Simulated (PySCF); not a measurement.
HN (SMILES [NH]), closed-shell singlet, at a GFN2-xTB geometry. This is not the ground state, which is a triplet, and a single closed-shell determinant describes the open π shell of the singlet poorly.

PySCF was given this input:
```python
from pyscf import gto, scf, mp

mol = gto.M(
    atom='''
N    -0.00000000   -0.00000000   -0.12795744
H     0.00000000    0.00000000    0.89570205
''',
    basis='def2-svp',
    verbose=3,
)

mf = scf.RHF(mol)
mf.kernel()

pt = mp.MP2(mf)
pt.kernel()
print('E(MP2) = %.10f' % pt.e_tot)
```

Question: Estimate the SCF-reference dipole moment that MP2/def2-SVP run with PySCF returns for this input.

Answer: 1.76 D

Question: Predict the total energy from MP2/def2-SVP.

Answer: -54.926569 Ha
